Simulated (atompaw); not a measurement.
## PBE PAW (atompaw) dataset for protactinium (Pa), scalar-relativistic all-electron reference.

Pa, PAW, made with atompaw 4.2.0.5 (PBE, scalar-relativistic). Core [Rn], reference 5f2 6d1 7s1 7p0 (charge +1). Waves: 7s (bound): rc 3.00 bohr; 7s channel at 2.95 Ry: rc 3.00 bohr; 7p (bound, empty): rc 3.00 bohr; 7p channel at 0.4 Ry: rc 3.00 bohr; 6d (bound): rc 3.00 bohr; 6d channel at 0.25 Ry: rc 3.00 bohr; 5f (bound): rc 1.25 bohr; 5f channel at 2.45 Ry: rc 3.00 bohr. Local part: vpsmatchnc scheme with l = 4 at 0 Ry, radius 2.10 bohr. Core correction: smooth core density matched at 2.80 bohr. Augmentation charge: sinc compensation charge, radius 2.75 bohr; PAW radius 3.00 bohr; waves and projectors: custom polynom vanderbiltortho.

Q: Estimate the cutoffs (Ry, on a coarse ladder) from which the occupation-weighted sum of valence levels, in a spherical-Bessel basis at the reference potential, stays within 10 and 1 mRy of its value at 400 Ry.

A: 70 Ry and 120 Ry.

Q: Does the potential have ghost states?

A: Ghost states, extra bound levels that the all-electron valence spectrum of the same l lacks: s at -129.7 eV, s at -93.5 eV, p at -33.7 eV, p at -27.3 eV. A true bound ghost makes a file unfit for plane-wave use.

Q: Is the overlap operator S = 1 + Σ q|β⟩⟨β| positive definite (Bessel basis up to 400 Ry)?

A: Yes: its lowest eigenvalue is 0.08 (s channel).

Q: Which valence shell sets the plane-wave cutoff?

A: 5f: its level needs 110 Ry to come within 1 mRy, against 10 Ry for 6d.

Timing: the atompaw run behind this took 10 s on one thread (processor not recorded).
